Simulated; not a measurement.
Nudged elastic band run: BClFH$_{3}$O

The input (input.yaml):

```yaml
crystal:
  periodic: [false, false, false]
  atoms:
    - { symbol: B, position_ang: [0.06789, -0.554713, -0.125801] }
    - { symbol: F, position_ang: [0.055557, -0.795036, 1.183377] }
    - { symbol: Cl, position_ang: [1.61593, -0.430565, -0.954922] }
    - { symbol: O, position_ang: [-1.073901, -0.414246, -0.818542] }
    - { symbol: H, position_ang: [-1.864046, -0.508506, -0.268428] }
    - { symbol: H, position_ang: [0.253379, 2.381658, 0.847342] }
    - { symbol: H, position_ang: [0.172291, 1.93831, 1.459675] }
basis:
  gaussian: { orbitals: def2-SVP }
hamiltonian:
  xc: b3lyp
  dispersion: d4
neb:
  order_check: false
  images: 3
  f_tol: 0.05
  max_iterations: 60
  climbing: true
  final_atoms:
    - { symbol: B, position_ang: [-0.0149018, 0.44296278, -0.42797085] }
    - { symbol: F, position_ang: [0.24445412, 0.05444242, 2.24064614] }
    - { symbol: Cl, position_ang: [1.32482492, -0.52061409, -1.07049644] }
    - { symbol: O, position_ang: [-1.28863805, 0.03578672, -0.49672717] }
    - { symbol: H, position_ang: [-1.40114289, -0.85069627, -0.86886761] }
    - { symbol: H, position_ang: [0.21235476, 1.53515354, 0.02642764] }
    - { symbol: H, position_ang: [0.15014895, 0.9198669, 1.9196893] }
  initial_path:
    images:
      - { positions_ang: [[0.06789, -0.554713, -0.125801], [0.055557, -0.795036, 1.183377], [1.61593, -0.430565, -0.954922], [-1.073901, -0.414246, -0.818542], [-1.864046, -0.508506, -0.268428], [0.253379, 2.381658, 0.847342], [0.172291, 1.93831, 1.459675]] }
      - { positions_ang: [[0.03235919, -0.28100196, -0.05921508], [0.02280172, -0.37657921, 1.43000505], [1.61354481, -0.24619226, -0.93489863], [-1.14756174, -0.21085704, -0.76071313], [-1.80505728, -0.67372893, -0.37018047], [0.29472312, 1.87992499, 0.64264452], [0.21629018, 1.52533643, 1.37505875]] }
      - { positions_ang: [[-0.00317163, -0.00729092, 0.00737084], [-0.00995357, 0.04187757, 1.67663309], [1.61115962, -0.06181953, -0.91487527], [-1.22122247, -0.00746808, -0.70288427], [-1.74606857, -0.83895187, -0.47193294], [0.33606724, 1.37819197, 0.43794704], [0.26028937, 1.11236285, 1.2904425]] }
      - { positions_ang: [[-0.00903672, 0.21783593, -0.2103], [0.11725027, 0.04816, 1.95863962], [1.46799227, -0.29121681, -0.99268585], [-1.25493026, 0.01415932, -0.59980572], [-1.57360573, -0.84482407, -0.67040027], [0.274211, 1.45667275, 0.23218734], [0.20521916, 1.01611488, 1.6050659]] }
      - { positions_ang: [[-0.0149018, 0.44296278, -0.42797085], [0.24445412, 0.05444242, 2.24064614], [1.32482492, -0.52061409, -1.07049644], [-1.28863805, 0.03578672, -0.49672717], [-1.40114289, -0.85069627, -0.86886761], [0.21235476, 1.53515354, 0.02642764], [0.15014895, 0.9198669, 1.9196893]] }
```

Launched with:

```bash
$ dft run input.yaml --threads 2 --pin off --max-ram 3072MiB --backend cpu --events-out ev --progress --plain --runs-dir out
```

Output, in part (warnings, iteration lines, the closing report on the highest movable image, with atoms numbered from 0):

```
NEB end point (image 0): max|allowed force component| = 1.217e-2 eV/Å (the criterion of neb.relax_end_points is 1.000e-2)
NEB end point (image 4): max|allowed force component| = 1.782e-2 eV/Å (the criterion of neb.relax_end_points is 1.000e-2)
NEB iter   1: max|band force component| = 5.105e0 eV/Å  barrier→ = 3.7252 eV  barrier← = 2.4446 eV  Δτ_max = 0.2000 Å  (126 SCF iters)
NEB iter   2: max|band force component| = 1.884e0 eV/Å  barrier→ = 2.5050 eV  barrier← = 1.2243 eV  Δτ_max = 0.2000 Å  (96 SCF iters)
NEB iter   3: max|band force component| = 1.302e0 eV/Å  barrier→ = 2.1533 eV  barrier← = 0.8727 eV  Δτ_max = 0.1004 Å  (92 SCF iters)
NEB iter   4: max|band force component| = 1.161e0 eV/Å  barrier→ = 1.9873 eV  barrier← = 0.7067 eV  Δτ_max = 0.1952 Å  (86 SCF iters)
NEB iter   5: max|band force component| = 6.752e-1 eV/Å  barrier→ = 1.7050 eV  barrier← = 0.4244 eV  Δτ_max = 0.1503 Å  (93 SCF iters)
NEB iter   6: max|band force component| = 6.564e-1 eV/Å  barrier→ = 1.6953 eV  barrier← = 0.4147 eV  Δτ_max = 0.1935 Å  (85 SCF iters)
NEB iter   7: max|band force component| = 7.787e-1 eV/Å  barrier→ = 1.7331 eV  barrier← = 0.4524 eV  CI = image 3  Δτ_max = 0.2000 Å  (92 SCF iters)
NEB iter   8: max|band force component| = 2.446e0 eV/Å  barrier→ = 2.1927 eV  barrier← = 0.9120 eV  CI = image 3  Δτ_max = 0.1017 Å  (91 SCF iters)
NEB iter   9: max|band force component| = 9.356e-1 eV/Å  barrier→ = 2.2311 eV  barrier← = 0.9505 eV  CI = image 3  Δτ_max = 0.1963 Å  (87 SCF iters)
NEB iter  10: max|band force component| = 2.789e0 eV/Å  barrier→ = 2.4346 eV  barrier← = 1.1540 eV  CI = image 3  Δτ_max = 0.0967 Å  (97 SCF iters)
NEB iter  11: max|band force component| = 1.502e0 eV/Å  barrier→ = 2.2093 eV  barrier← = 0.9287 eV  CI = image 3  Δτ_max = 0.0978 Å  (85 SCF iters)
NEB iter  12: max|band force component| = 7.270e-1 eV/Å  barrier→ = 2.2395 eV  barrier← = 0.9589 eV  CI = image 3  Δτ_max = 0.1312 Å  (84 SCF iters)
NEB iter  13: max|band force component| = 4.054e-1 eV/Å  barrier→ = 2.2417 eV  barrier← = 0.9611 eV  CI = image 3  Δτ_max = 0.0546 Å  (86 SCF iters)
NEB iter  14: max|band force component| = 2.573e-1 eV/Å  barrier→ = 2.2370 eV  barrier← = 0.9564 eV  CI = image 3  Δτ_max = 0.0368 Å  (90 SCF iters)
NEB iter  15: max|band force component| = 2.214e-1 eV/Å  barrier→ = 2.2321 eV  barrier← = 0.9515 eV  CI = image 3  Δτ_max = 0.0387 Å  (91 SCF iters)
NEB iter  16: max|band force component| = 2.338e-1 eV/Å  barrier→ = 2.2287 eV  barrier← = 0.9481 eV  CI = image 3  Δτ_max = 0.0194 Å  (90 SCF iters)
NEB iter  17: max|band force component| = 1.582e-1 eV/Å  barrier→ = 2.2273 eV  barrier← = 0.9467 eV  CI = image 3  Δτ_max = 0.0195 Å  (91 SCF iters)
NEB iter  18: max|band force component| = 1.825e-1 eV/Å  barrier→ = 2.2261 eV  barrier← = 0.9455 eV  CI = image 3  Δτ_max = 0.0098 Å  (90 SCF iters)
NEB iter  19: max|band force component| = 7.211e-2 eV/Å  barrier→ = 2.2258 eV  barrier← = 0.9451 eV  CI = image 3  Δτ_max = 0.0190 Å  (93 SCF iters)
NEB iter  20: max|band force component| = 1.268e-1 eV/Å  barrier→ = 2.2257 eV  barrier← = 0.9451 eV  CI = image 3  Δτ_max = 0.0095 Å  (84 SCF iters)
NEB iter  21: max|band force component| = 1.924e-2 eV/Å  barrier→ = 2.2257 eV  barrier← = 0.9450 eV  CI = image 3  Δτ_max = 0.0000 Å  (151 SCF iters)
Total energy: -18005.66522786 eV, -661.6959924456 hartree
Atom 0 at    -0.019524     0.225460     0.072149 Å, force    -0.005807    -0.003808    -0.000983 eV/Å
Atom 1 at     0.193099     0.001317     1.688750 Å, force     0.000850     0.005273    -0.003389 eV/Å
Atom 2 at     1.375307    -0.463103    -0.813507 Å, force    -0.001474     0.000767     0.001360 eV/Å
Atom 3 at    -1.304928    -0.015785    -0.286556 Å, force     0.009297    -0.003364    -0.003832 eV/Å
Atom 4 at    -1.404582    -0.752459    -0.901379 Å, force    -0.004018     0.001867     0.001970 eV/Å
Atom 5 at     0.161770     1.538711     0.313005 Å, force     0.000048     0.003642    -0.000083 eV/Å
Atom 6 at     0.225958     1.082761     1.250239 Å, force     0.001104    -0.004376     0.004956 eV/Å
Dipole moment:    -0.118438     0.094671    -0.112366 e Å
```

The forces met the threshold. The profile has 2 maxima (images 1, 3) with wells between them (image 2): this band takes more than one step, which may be the mechanism or a detour left from its start path. Neighbouring images differ by up to 1.9 eV, so the band resolves the path poorly. Another band between the same ends (7 images) ends at a top of the same energy, where a vibrational analysis finds 1 clearly imaginary mode. So few images can step over the top or miss a turn of the path. The orbitals stay closed-shell, which can raise the energy where a bond breaks towards radicals; this wasn't checked here.

Final band (atoms are numbered from 1 in the order of the input):

| image | path coordinate (Å) | energy (eV) | B1–F2 (Å) | H6–H7 (Å) | B1–H6 (Å) |
| --- | --- | --- | --- | --- | --- |
| 0 | 0.00 | 0.00 | 1.33 | 0.76 | 3.10 |
| 1 | 0.93 | 0.39 | 1.33 | 0.76 | 2.41 |
| 2 | 1.86 | 0.33 | 1.33 | 0.76 | 2.12 |
| 3 | 2.79 | 2.23 | 1.65 | 1.04 | 1.35 |
| 4 | 3.93 | 1.28 | 2.71 | 1.99 | 1.20 |

Time of the run: 76 s on 2 threads of Arm Neoverse V2 (shared host), peak memory 0.16 GiB.
